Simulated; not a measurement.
Input for In(Cl)(OH)2(NH3) (ClH₅InNO₂), SMILES N.[OH][In]([OH])[Cl] (of its parts, which are bonded in the computed structure), neutral, multiplicity 1, PBE-D3(BJ)/def2-SVP.

Input:
```yaml
crystal:
  periodic: [false, false, false]
  atoms:
    - {symbol: In, position_ang: [-0.14954195, -0.19216620, 0.13047185]}
    - {symbol: Cl, position_ang: [-0.04420942, 2.18646373, -0.06738492]}
    - {symbol: O, position_ang: [0.93508856, -1.09193752, 1.57751043]}
    - {symbol: H, position_ang: [0.53528040, -1.03370451, 2.45506777]}
    - {symbol: O, position_ang: [-1.72653088, -1.11564533, -0.72320712]}
    - {symbol: H, position_ang: [-2.42968195, -0.48279523, -0.92515681]}
    - {symbol: N, position_ang: [1.54815065, -0.82529424, -1.30479287]}
    - {symbol: H, position_ang: [2.20964644, -1.32537344, -0.70493592]}
    - {symbol: H, position_ang: [2.02302914, -0.02371775, -1.72374214]}
    - {symbol: H, position_ang: [1.23532590, -1.45042594, -2.04968627]}
basis:
  gaussian:
    orbitals: def2-SVP
hamiltonian:
  xc: pbe
  dispersion: d3bj
relax: {f_tol: 0.002, max_steps: 200}
```

Program output:

```
WARN dft: RAYON_NUM_THREADS=1 ignored (pool sized by the plan → 1); use --threads N
Functional definition: PBE
integrals: 0.06 GiB planned
1259 factors; their error is unknown
mean field: 0.31 GiB planned
mean field evaluation 1: about -23326.7332 eV, gradient 9.9e1 eV
mean field evaluation 2: about -23188.3189 eV, gradient 2.4e2 eV
mean field evaluation 4: about -23344.0794 eV, gradient 2.4e1 eV
mean field evaluation 8: about -23345.2807 eV, gradient 2.3e-1 eV
mean field evaluation 16: about -23345.2378 eV, gradient 1.1e-3 eV
mean field -23345.23784196 eV, -857.9216667214 hartree, gradient 5.7e-5 eV, S^2 0.000000; 0 other end points of the search recorded, 0 dependent functions left out
the calculation of the forces begins
reference -23345.23789636 eV, -857.9216687208 hartree; 33, 33 occupied and 78, 78 virtual orbitals, 1259 factors
relax step   1: F+E_penalty+E_count = -23345.43311383 eV  Δ(F+E_penalty+E_count) = +0.000e0 eV  max|allowed force component| = 4.745e-1 eV/Å  Δτ_max = 0.0000 Å  (28 SCF iters, accepted)
these checks for a lower state are left out or cut short: starts, cluster_reference, orbital_swaps, neighbouring_geometries, increment
integrals: 0.06 GiB planned
1259 factors; their error is unknown
mean field: 0.31 GiB planned
mean field -23345.25121434 eV, -857.9221581473 hartree, gradient 1.8e-5 eV, S^2 0.000000; 0 other end points of the search recorded, 0 dependent functions left out
the calculation of the forces begins
reference -23345.25126874 eV, -857.9221601465 hartree; 33, 33 occupied and 78, 78 virtual orbitals, 1259 factors
relax step   2: F+E_penalty+E_count = -23345.44591698 eV  Δ(F+E_penalty+E_count) = -1.280e-2 eV  max|allowed force component| = 1.364e-1 eV/Å  Δτ_max = 0.0180 Å  (30 SCF iters, accepted)
these checks for a lower state are left out or cut short: starts, cluster_reference, orbital_swaps, neighbouring_geometries, increment
integrals: 0.06 GiB planned
1259 factors; their error is unknown
mean field: 0.31 GiB planned
mean field evaluation 32: about -23345.2519 eV, gradient 1.8e-5 eV
mean field -23345.25194604 eV, -857.9221850370 hartree, gradient 1.8e-5 eV, S^2 0.000000; 0 other end points of the search recorded, 0 dependent functions left out
the calculation of the forces begins
reference -23345.25200042 eV, -857.9221870353 hartree; 33, 33 occupied and 78, 78 virtual orbitals, 1259 factors
relax step   3: F+E_penalty+E_count = -23345.44678511 eV  Δ(F+E_penalty+E_count) = -8.681e-4 eV  max|allowed force component| = 4.935e-2 eV/Å  Δτ_max = 0.0257 Å  (30 SCF iters, accepted)
these checks for a lower state are left out or cut short: starts, cluster_reference, orbital_swaps, neighbouring_geometries, increment
integrals: 0.06 GiB planned
1259 factors; their error is unknown
mean field: 0.31 GiB planned
mean field -23345.25281150 eV, -857.9222168420 hartree, gradient 2.1e-5 eV, S^2 0.000000; 0 other end points of the search recorded, 0 dependent functions left out
the calculation of the forces begins
reference -23345.25286590 eV, -857.9222188412 hartree; 33, 33 occupied and 78, 78 virtual orbitals, 1259 factors
relax step   4: F+E_penalty+E_count = -23345.44769012 eV  Δ(F+E_penalty+E_count) = -9.050e-4 eV  max|allowed force component| = 1.918e-2 eV/Å  Δτ_max = 0.0190 Å  (30 SCF iters, accepted)
these checks for a lower state are left out or cut short: starts, cluster_reference, orbital_swaps, neighbouring_geometries, increment
integrals: 0.06 GiB planned
1259 factors; their error is unknown
mean field: 0.31 GiB planned
mean field -23345.25291264 eV, -857.9222205587 hartree, gradient 1.4e-5 eV, S^2 0.000000; 0 other end points of the search recorded, 0 dependent functions left out
the calculation of the forces begins
reference -23345.25296704 eV, -857.9222225580 hartree; 33, 33 occupied and 78, 78 virtual orbitals, 1259 factors
relax step   5: F+E_penalty+E_count = -23345.44775955 eV  Δ(F+E_penalty+E_count) = -6.943e-5 eV  max|allowed force component| = 8.076e-3 eV/Å  Δτ_max = 0.0030 Å  (24 SCF iters, accepted)
these checks for a lower state are left out or cut short: starts, cluster_reference, orbital_swaps, neighbouring_geometries, increment
integrals: 0.06 GiB planned
1259 factors; their error is unknown
mean field: 0.31 GiB planned
mean field -23345.25294404 eV, -857.9222217126 hartree, gradient 1.8e-5 eV, S^2 0.000000; 0 other end points of the search recorded, 0 dependent functions left out
the calculation of the forces begins
reference -23345.25299845 eV, -857.9222237123 hartree; 33, 33 occupied and 78, 78 virtual orbitals, 1259 factors
relax step   6: F+E_penalty+E_count = -23345.44782918 eV  Δ(F+E_penalty+E_count) = -6.963e-5 eV  max|allowed force component| = 3.820e-3 eV/Å  Δτ_max = 0.0107 Å  (30 SCF iters, accepted)
these checks for a lower state are left out or cut short: starts, cluster_reference, orbital_swaps, neighbouring_geometries, increment
integrals: 0.06 GiB planned
1259 factors; their error is unknown
mean field: 0.31 GiB planned
mean field -23345.25295626 eV, -857.9222221617 hartree, gradient 1.9e-5 eV, S^2 0.000000; 0 other end points of the search recorded, 0 dependent functions left out
the calculation of the forces begins
reference -23345.25301068 eV, -857.9222241616 hartree; 33, 33 occupied and 78, 78 virtual orbitals, 1259 factors
relax step   7: F+E_penalty+E_count = -23345.44784981 eV  Δ(F+E_penalty+E_count) = -2.063e-5 eV  max|allowed force component| = 2.900e-3 eV/Å  Δτ_max = 0.0070 Å  (30 SCF iters, accepted)
these checks for a lower state are left out or cut short: starts, cluster_reference, orbital_swaps, neighbouring_geometries, increment
integrals: 0.06 GiB planned
1259 factors; their error is unknown
mean field: 0.31 GiB planned
mean field evaluation 64: about -23345.2529 eV, gradient 3.9e-5 eV
mean field -23345.25292237 eV, -857.9222209165 hartree, gradient 1.8e-5 eV, S^2 0.000000; 0 other end points of the search recorded, 0 dependent functions left out
the calculation of the forces begins
reference -23345.25297679 eV, -857.9222229163 hartree; 33, 33 occupied and 78, 78 virtual orbitals, 1259 factors
relax step   8: F+E_penalty+E_count = -23345.44787059 eV  Δ(F+E_penalty+E_count) = -2.078e-5 eV  max|allowed force component| = 4.769e-3 eV/Å  Δτ_max = 0.0090 Å  (30 SCF iters, accepted)
these checks for a lower state are left out or cut short: starts, cluster_reference, orbital_swaps, neighbouring_geometries, increment
integrals: 0.06 GiB planned
1259 factors; their error is unknown
mean field: 0.31 GiB planned
mean field -23345.25289679 eV, -857.9222199764 hartree, gradient 1.8e-5 eV, S^2 0.000000; 0 other end points of the search recorded, 0 dependent functions left out
the calculation of the forces begins
reference -23345.25295121 eV, -857.9222219763 hartree; 33, 33 occupied and 78, 78 virtual orbitals, 1259 factors
relax step   9: F+E_penalty+E_count = -23345.44788019 eV  Δ(F+E_penalty+E_count) = -9.598e-6 eV  max|allowed force component| = 5.110e-3 eV/Å  Δτ_max = 0.0061 Å  (24 SCF iters, accepted)
these checks for a lower state are left out or cut short: starts, cluster_reference, orbital_swaps, neighbouring_geometries, increment
integrals: 0.06 GiB planned
1259 factors; their error is unknown
mean field: 0.31 GiB planned
mean field -23345.25286103 eV, -857.9222186620 hartree, gradient 7.8e-6 eV, S^2 0.000000; 0 other end points of the search recorded, 0 dependent functions left out
the calculation of the forces begins
reference -23345.25291544 eV, -857.9222206617 hartree; 33, 33 occupied and 78, 78 virtual orbitals, 1259 factors
relax step  10: F+E_penalty+E_count = -23345.44788237 eV  Δ(F+E_penalty+E_count) = -2.178e-6 eV  max|allowed force component| = 1.915e-3 eV/Å  Δτ_max = 0.0037 Å  (23 SCF iters, accepted)
integrals: 0.06 GiB planned
1259 factors; their error is unknown
mean field: 0.31 GiB planned
mean field evaluation 96: about -23345.2529 eV, gradient 9.5e-4 eV
mean field -23345.25286103 eV, -857.9222186620 hartree, gradient 8.1e-6 eV, S^2 0.000000; 1 other end points of the search recorded, 0 dependent functions left out
the calculation of the forces begins
reference -23345.25291544 eV, -857.9222206617 hartree; 33, 33 occupied and 78, 78 virtual orbitals, 1259 factors
Total energy: -23345.44793678 eV, -857.9293875637 hartree
Atom 0 at    -0.164747    -0.207640     0.131984 Å, force    -0.001184    -0.000654    -0.001857 eV/Å
Atom 1 at    -0.039779     2.175348    -0.098603 Å, force     0.000192     0.000383     0.000638 eV/Å
Atom 2 at     0.955161    -1.111832     1.571170 Å, force    -0.000274     0.000704    -0.000221 eV/Å
Atom 3 at     0.532450    -1.033834     2.446587 Å, force     0.000068    -0.000168     0.000280 eV/Å
Atom 4 at    -1.770947    -1.129593    -0.706053 Å, force    -0.000227     0.001191     0.000406 eV/Å
Atom 5 at    -2.436182    -0.445781    -0.916592 Å, force     0.001364    -0.001034     0.000472 eV/Å
Atom 6 at     1.552484    -0.825643    -1.302199 Å, force     0.001915    -0.001112    -0.000962 eV/Å
Atom 7 at     2.222663    -1.313157    -0.689881 Å, force    -0.000365    -0.000090     0.000261 eV/Å
Atom 8 at     2.015504    -0.003427    -1.711169 Å, force    -0.000917     0.000183     0.000390 eV/Å
Atom 9 at     1.269949    -1.459038    -2.061099 Å, force    -0.000573     0.000596     0.000593 eV/Å
Dipole moment:     0.491745    -0.332044    -0.468023 e Å
```

Self-consistency was reached.
